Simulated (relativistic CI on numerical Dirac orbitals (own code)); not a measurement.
Energy levels of Bh⁵³⁺

Method of calculation: Dirac-Coulomb-Breit CI, KLI orbitals optimised for each configuration, model QED (radiative potential, 1s self-energy scaled to tabulated hydrogen-like ionisation energies), unscaled Slater integrals (own radial code, finite nucleus).

Configuration list (outside the closed core [Ar] 3d10 4p6): 4s²4d¹⁰4f⁸, 4s²4d⁹4f⁹, 4s²4d⁸4f¹⁰, 4s²4d¹⁰4f⁷5s, 4s²4d¹⁰4f⁶5s², 4s4d¹⁰4f⁹, 4s²4d¹⁰4f⁷6s, 4d¹⁰4f¹⁰, 4s²4d¹⁰4f⁷7s, 4s4d¹⁰4f⁷5s². Levels of other configurations are missing.

The lowest level is 4s²4d¹⁰4f⁸ ⁵G6, with 29 % of that term; Hund's rules for 4s²4d¹⁰4f⁸ give ⁷F with J = 6, of which the calculation keeps J, while another term leads.

| No. | Configuration | Term | J | E (eV) | % | jj configuration (%) |
| --- | --- | --- | --- | --- | --- | --- |
| 1 | 4s²4d¹⁰4f⁸ | ⁵G | 6 | 0.0000 | 29 | 4f7/2^2 (93) |
| 2 | 4s²4d¹⁰4f⁸ | ³F | 4 | 1.8129 | 27 | 4f7/2^2 (95) |
| 3 | 4s²4d¹⁰4f⁸ | ³P | 2 | 8.4848 | 24 | 4f7/2^2 (90) |
| 4 | 4s²4d¹⁰4f⁸ | ³P | 0 | 17.8684 | 47 | 4f7/2^2 (76) |
| 5 | 4s²4d¹⁰4f⁸ | ⁷F | 5 | 25.7330 | 33 | 4f5/2^5 4f7/2^3 (93) |
| 6 | 4s²4d¹⁰4f⁸ | ⁷F | 6 | 26.3945 | 33 | 4f5/2^5 4f7/2^3 (90) |
| 7 | 4s²4d¹⁰4f⁸ | ⁷F | 3 | 27.7864 | 23 | 4f5/2^5 4f7/2^3 (93) |
| 8 | 4s²4d¹⁰4f⁸ | ⁵D | 4 | 30.7162 | 29 | 4f5/2^5 4f7/2^3 (92) |
| 9 | 4s²4d¹⁰4f⁸ | ³M | 10 | 31.7470 | 41 | 4f5/2^5 4f7/2^3 (98) |
| 10 | 4s²4d¹⁰4f⁸ | ⁵D | 1 | 31.8268 | 38 | 4f5/2^5 4f7/2^3 (90) |
| 11 | 4s²4d¹⁰4f⁸ | ³I | 7 | 32.4140 | 29 | 4f5/2^5 4f7/2^3 (98) |
| 12 | 4s²4d¹⁰4f⁸ | ³K | 8 | 34.8865 | 35 | 4f5/2^5 4f7/2^3 (97) |
| 13 | 4s²4d¹⁰4f⁸ | ³G | 5 | 35.2738 | 23 | 4f5/2^5 4f7/2^3 (97) |
| 14 | 4s²4d¹⁰4f⁸ | ³L | 9 | 36.1376 | 32 | 4f5/2^5 4f7/2^3 (97) |
| 15 | 4s²4d¹⁰4f⁸ | ³F | 3 | 37.1381 | 21 | 4f5/2^5 4f7/2^3 (95) |
| 16 | 4s²4d¹⁰4f⁸ | ³H | 5 | 37.1799 | 25 | 4f5/2^5 4f7/2^3 (98) |
| 17 | 4s²4d¹⁰4f⁸ | ³H | 6 | 37.1822 | 31 | 4f5/2^5 4f7/2^3 (97) |
| 18 | 4s²4d¹⁰4f⁸ | ³F | 2 | 38.9958 | 39 | 4f5/2^5 4f7/2^3 (91) |
| 19 | 4s²4d¹⁰4f⁸ | ³I | 7 | 39.1516 | 31 | 4f5/2^5 4f7/2^3 (97) |
| 20 | 4s²4d¹⁰4f⁸ | ³P | 2 | 41.9250 | 27 | 4f5/2^5 4f7/2^3 (88) |
| 21 | 4s²4d¹⁰4f⁸ | ⁵D | 3 | 42.8722 | 26 | 4f5/2^5 4f7/2^3 (93) |
| 22 | 4s²4d¹⁰4f⁸ | ³F | 4 | 43.0383 | 23 | 4f5/2^5 4f7/2^3 (88) |
| 23 | 4s²4d¹⁰4f⁸ | ³H | 6 | 43.5279 | 26 | 4f5/2^5 4f7/2^3 (92) |
| 24 | 4s²4d¹⁰4f⁸ | ³H | 4 | 43.8983 | 29 | 4f5/2^5 4f7/2^3 (93) |
| 25 | 4s²4d¹⁰4f⁸ | ³K | 8 | 44.4212 | 35 | 4f5/2^5 4f7/2^3 (94) |
| 26 | 4s²4d¹⁰4f⁸ | ³F | 2 | 44.6425 | 29 | 4f5/2^5 4f7/2^3 (87) |
| 27 | 4s²4d¹⁰4f⁸ | ³P | 0 | 46.6632 | 46 | 4f5/2^5 4f7/2^3 (65) |
| 28 | 4s²4d¹⁰4f⁸ | ³H | 5 | 46.7353 | 23 | 4f5/2^5 4f7/2^3 (90) |
| 29 | 4s²4d¹⁰4f⁸ | ³P | 1 | 48.3575 | 29 | 4f5/2^5 4f7/2^3 (90) |
| 30 | 4s²4d¹⁰4f⁸ | ³I | 7 | 48.8787 | 33 | 4f5/2^5 4f7/2^3 (96) |

Energies count from the lowest computed level. Filled j subshells are mostly left out of the jj labels.

The mean weight of the leading LS term, summed over parents, in these 30 levels is 31 %, and that of the leading jj configuration (from the same eigenvectors) 92 %, so jj coupling describes them better and the LS labels are nominal.

At this charge energies of transitions that change n are usually good to better than 1 %, and those within a shell (Δn = 0) to a few per cent.

LS names give the leading component of a level, which can be under half, so a name can repeat, a term be missing and a line seem to break the LS rules.

Time and hardware: the run behind this took 22 s of wall time on one thread (processor not recorded).
